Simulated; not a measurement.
Total energies of Hf(C5H4NMe2)Cl3 (C7H10Cl3HfN) from the program at PBE0-D4/def2-TZVP, gas phase (1 Eh = 27.2114 eV = 2625.5 kJ/mol). The reference geometry is relaxed at PBE-D4/def2-SVP.

```xyz
22

Hf    0.095    1.427    1.503
C    -0.443   -0.326   -0.298
N     0.562   -0.915   -1.026
C     1.116   -0.206   -2.167
C     1.295   -2.028   -0.448
C    -1.115    0.910   -0.608
C    -2.106    1.151    0.400
C    -2.007    0.123    1.371
C    -0.953   -0.766    0.975
H     1.781   -0.888   -2.729
H     1.698    0.698   -1.873
H     0.306    0.116   -2.854
H     1.924   -2.493   -1.230
H     1.949   -1.722    0.401
H     0.593   -2.804   -0.077
H    -0.938    1.537   -1.489
H    -2.793    2.005    0.428
H    -2.604    0.037    2.287
H    -0.631   -1.655    1.527
Cl    1.439    2.814    0.102
Cl    1.699    0.110    2.679
Cl   -0.866    2.874    3.124
```

| state | geometry | energy (Eh) |
| --- | --- | --- |
| charge 0 singlet | reference | -1755.74254 |
| charge 1 doublet | reference | -1755.45830 |
| charge -1 doublet | reference | -1755.74828 |
| free Hf atom (triplet) | – | -47.84253 |
| free C atom (triplet) | – | -37.80537 |
| free N atom (quartet) | – | -54.54382 |
| free H atom (doublet) | – | -0.50104 |
| free Cl atom (doublet) | – | -459.99739 |

In the def2 sets Hf takes a core potential; there is no spin–orbit coupling. Single mean-field runs in def2-TZVP are fitted with def2-universal-jkfit.

Question: Work out the vertical ionisation energy to the doublet.

Answer: E(charge 1 doublet) − E(charge 0 singlet) = -1755.45830 − (-1755.74254) = 0.28424 Eh = 7.73 eV. For comparison, −ε of the highest occupied level is 6.23 eV at this level, 1.50 eV less.

Question: Work out the vertical electron affinity, to the doublet.

Answer: E(charge 0 singlet) − E(charge -1 doublet) = -1755.74254 − (-1755.74828) = 0.00574 Eh = 0.16 eV. The basis lacks diffuse functions, which makes affinities too small.

Question: Give the fundamental gap IE − EA, the Mulliken electronegativity (IE + EA)/2 and the hardness (IE − EA)/2.

Answer: From the values in Eh: IE − EA = 0.28424 − 0.00574 = 0.27850 Eh = 7.58 eV; (IE + EA)/2 = 3.95 eV; (IE − EA)/2 = 3.79 eV. The HOMO–LUMO gap of the same run is 4.69 eV, 2.89 eV smaller than the fundamental gap.

Question: What is the binding energy per atom against free atoms?

Answer: Atoms: 1 × (-47.84253) + 7 × (-37.80537) + 1 × (-54.54382) + 10 × (-0.50104) + 3 × (-459.99739) = -1752.02651 Eh. Binding: -1752.02651 − (-1755.74254) = 3.71603 Eh = 101.12 eV, or 4.60 eV for each of 22 atoms (no zero-point energy, no counterpoise term).

At PBE0-D4/def2-TZVP the highest occupied level of the charge -1 doublet lies above zero (up to 1.34 eV). By energy differences its removal costs 0.16 eV (vertical, to the charge 0 singlet, at PBE0-D4/def2-TZVP); self-interaction error and the lack of diffuse functions both raise the level.

Timing: 3 timed runs behind this (PBE0-D4/def2-TZVP single point; inputs of 22 atoms) took 10 to 16 s of wall time each, on one NVIDIA H100 GPU, with 2 threads of AMD EPYC 7R13. Launch command: `dft run in.yaml --threads 2 --pin off --events-out ev --progress --plain --max-ram 32768MiB --backend cuda --devices 0, --max-vram 18GiB`. The hosts and some GPUs were shared, and the program was a development build.
